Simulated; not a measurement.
I, 53 electrons, occupied as [Kr] 4d10 5s2 5p5.

All-electron calculation, scalar-relativistic Kohn-Sham, exchange-only B88, spin-polarised, spherical densities, point nucleus; open shells are filled with parallel spins first (spin-orbit coupling, left out, can overturn this in heavy ions). Program: a radial shooting solver on a logarithmic mesh with Libxc functionals.

Energy parts (hartree):
part                    energy
total              -7114.37793
kinetic             7470.52802
electron-nucleus  -17218.75801
Hartree             2812.80529
exchange            -178.95323

Orbitals (lengths in bohr, moments of r in powers of bohr; <r^-3> diverges for s and p1/2):
| orbital | occ. | eigenvalue (hartree) | <r^2> | <r^-3> | <1/r> |
|---|---|---|---|---|---|
| 1s up | 1 | -1212.319 | 0.001005 | - | 56.84 |
| 1s down | 1 | -1212.318 | 0.001005 | - | 56.84 |
| 2s up | 1 | -187.2709 | 0.01619 | - | 13.02 |
| 2s down | 1 | -187.2705 | 0.01619 | - | 13.02 |
| 2p up | 3 | -168.0884 | 0.01282 | 5775 | 12.46 |
| 2p down | 3 | -168.0876 | 0.01282 | 5775 | 12.46 |
| 3s up | 1 | -37.75309 | 0.1128 | - | 4.667 |
| 3s down | 1 | -37.75209 | 0.1128 | - | 4.667 |
| 3p up | 3 | -31.53836 | 0.1130 | 1103 | 4.437 |
| 3p down | 3 | -31.53723 | 0.1130 | 1103 | 4.437 |
| 3d up | 5 | -22.22819 | 0.09859 | 152.0 | 4.200 |
| 3d down | 5 | -22.22712 | 0.09859 | 152.0 | 4.200 |
| 4s up | 1 | -6.59113 | 0.6187 | - | 1.887 |
| 4s down | 1 | -6.58870 | 0.6186 | - | 1.887 |
| 4p up | 3 | -4.64356 | 0.7155 | 215.6 | 1.727 |
| 4p down | 3 | -4.64097 | 0.7149 | 215.6 | 1.728 |
| 4d up | 5 | -1.80676 | 0.9990 | 22.29 | 1.439 |
| 4d down | 5 | -1.80234 | 0.9943 | 22.35 | 1.441 |
| 5s up | 1 | -0.61811 | 4.398 | - | 0.6625 |
| 5s down | 1 | -0.59088 | 4.394 | - | 0.6649 |
| 5p up | 3 | -0.24018 | 7.201 | 19.42 | 0.5203 |
| 5p down | 2 | -0.21276 | 7.430 | 19.20 | 0.5162 |

The highest occupied level is 5p down at -5.789 eV. Summed over all electrons, <r^2> = 62.75 bohr^2, which gives a Langevin (diamagnetic) susceptibility term of -49.7 x 10^-6 cm^3/mol. Spin moment in Bohr magnetons: 1. The density falls to 0.001 e/bohr^3 at r = 4.56 bohr.

Timing: the run behind this needed 0.21 s of wall time on one thread (processor not recorded).
